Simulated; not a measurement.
cyclo-(Me2SnCH2)2 (C₆H₁₆Sn₂), 24 atoms. Hardware: 2 threads of AMD EPYC 7R13 on a shared host and a share (18 GiB) of an NVIDIA H100 80GB HBM3.

In the def2 sets Sn takes a core potential; there is no spin–orbit coupling. Correlated methods freeze 14 core orbitals; core or outer-core shells of Sn are correlated, in sets that lack core-valence functions.

Problem. How many basis functions does each of these runs have, and roughly what does it cost? r2SCAN-D4/def2-TZVP, charge 0 singlet, energy and forces, from earlier orbitals; r2SCAN-D4/def2-TZVP, charge 0 triplet at the geometry of the charge 0 singlet, energy, from earlier orbitals; RPA@PBE/def2-TZVP, charge 0 singlet, energy, from earlier orbitals; B97M-V/def2-TZVP, charge 0 singlet, energy, from earlier orbitals; PBE-D4/def2-TZVP, charge -1 doublet at the geometry of the charge 0 singlet, energy, from earlier orbitals; PBE-D4/def2-TZVP, charge 1 doublet at the geometry of the charge 0 singlet, energy, from earlier orbitals; BLYP-D4/def2-TZVP, charge 0 singlet, energy, from earlier orbitals; PBE-D4/def2-TZVP, charge 1 doublet, energy, from earlier orbitals; B3LYP-D4/def2-TZVP, charge -1 doublet at the geometry of the charge 0 singlet, energy, from earlier orbitals; PBE0-D4/def2-TZVP, charge 0 triplet at the geometry of the charge 0 singlet, energy; PBE0-D4/def2-SVP, charge 0 singlet, energy, from earlier orbitals; PBE0-D4/def2-TZVP, charge 0 singlet, energy, from earlier orbitals.

Solution. Other jobs shared the machine, so times can vary by a factor of up to 3.

| run | functions | fitting or Cholesky vectors | wall time | peak host memory (GiB) |
| --- | --- | --- | --- | --- |
| PBE-D4/def2-TZVP, charge 1 doublet, energy, from earlier orbitals | 382 | 2560 | 3.1 s | 0.98 |
| B3LYP-D4/def2-TZVP, charge -1 doublet at the geometry of the charge 0 singlet, energy, from earlier orbitals | 382 | 2648 | 4.6 s | 1 |
| PBE-D4/def2-TZVP, charge 1 doublet at the geometry of the charge 0 singlet, energy, from earlier orbitals | 382 | 2560 | 4.7 s | 0.98 |
| PBE-D4/def2-TZVP, charge -1 doublet at the geometry of the charge 0 singlet, energy, from earlier orbitals | 382 | 2560 | 5.5 s | 1 |
| PBE0-D4/def2-SVP, charge 0 singlet, energy, from earlier orbitals | 216 | 2584 | 6 s | 0.87 |
| r2SCAN-D4/def2-TZVP, charge 0 triplet at the geometry of the charge 0 singlet, energy, from earlier orbitals | 382 | 2560 | 6.5 s | 1.1 |
| BLYP-D4/def2-TZVP, charge 0 singlet, energy, from earlier orbitals | 382 | 2560 | 7.5 s | 0.92 |
| RPA@PBE/def2-TZVP, charge 0 singlet, energy, from earlier orbitals | 382 | 2936 | 8 s | 1.9 |
| B97M-V/def2-TZVP, charge 0 singlet, energy, from earlier orbitals | 382 | 2560 | 10 s | 1.1 |
| PBE0-D4/def2-TZVP, charge 0 triplet at the geometry of the charge 0 singlet, energy | 382 | 2706 | 11 s | 1 |
| PBE0-D4/def2-TZVP, charge 0 singlet, energy, from earlier orbitals | 382 | 2706 | 12 s | 0.92 |
| r2SCAN-D4/def2-TZVP, charge 0 singlet, energy and forces, from earlier orbitals | 382 | 2560 | 36 s | 0.95 |
